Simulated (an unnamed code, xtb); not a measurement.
Relative energy of two isomers of C4H12B2Si

Structure I is `C=C([SiH3])B(C)BC`, a singlet and structure II is `B[Si@@H]1BCCCC1`, a singlet. Both are isolated molecules in the gas phase, relaxed with B3LYP/def2-SVP; each stands in its lowest conformer found.

Question: Estimate which is lower in electronic energy at CCSD(T)/def2-SVP + ΔMP2/def2-TZVPP, and by roughly how much.

Answer: The CCSD(T)/def2-SVP + ΔMP2/def2-TZVPP calculation puts structure I lower, by 0.214 eV.

How the difference moves with the method:

```tsv
level	geometry	E(II) − E(I) (eV)	departure from the last row (eV)	job, with rough time for the two
B3LYP/def2-SVP	B3LYP/def2-SVP	+0.279	+0.065	optimisation, 44 s
HF/def2-SVP	B3LYP/def2-SVP	+0.347	+0.133	part of the CCSD(T) run
MP2/def2-SVP	B3LYP/def2-SVP	+0.125	−0.089	part of the CCSD(T) run
CCSD(T)/def2-SVP	B3LYP/def2-SVP	+0.143	−0.070	single point
CCSD(T)/def2-SVP + ΔMP2/def2-TZVPP	B3LYP/def2-SVP	+0.214		single point, 35 s
```

As drawn, II has 2 B–Si, 3 C–C, 2 B–H in place of 1 C=C, 2 C–B, 1 B–B, 2 Si–H. Structure I has no ring, II a 6-membered ring.

The levels shown agree on the order. The largest departure from CCSD(T)/def2-SVP + ΔMP2/def2-TZVPP is that of HF/def2-SVP, 0.133 eV. Levels run at GFN2-xTB geometries aren't shown. The last row adds to CCSD(T) the change of the MP2 difference between the two basis sets, here +0.070 eV.

With thermal terms from frequencies at re-optimised GFN2-xTB minima (ideal gas, soft modes damped towards free rotors, one conformer each, 298.15 K, 1 atm): the zero-point term adds +0.216 eV; ΔH is +0.355 and ΔG +0.548 eV.

The correlated steps freeze 11 core orbitals. Mirror images aren't counted in ΔG. Run with the unnamed code, xtb 6.7.1; the last row on 4 threads of AMD EPYC 9R45 96-Core Processor (Zen 5) on a shared host.

Wall times with 19 atoms in the input: unnamed code (10 runs), 0.14 to 32 s each. They ran on 4 threads of AMD EPYC 9R45 (Zen 5). The times give a sense of scale. The machines were shared, so the times are rough. The unnamed code was a development build.
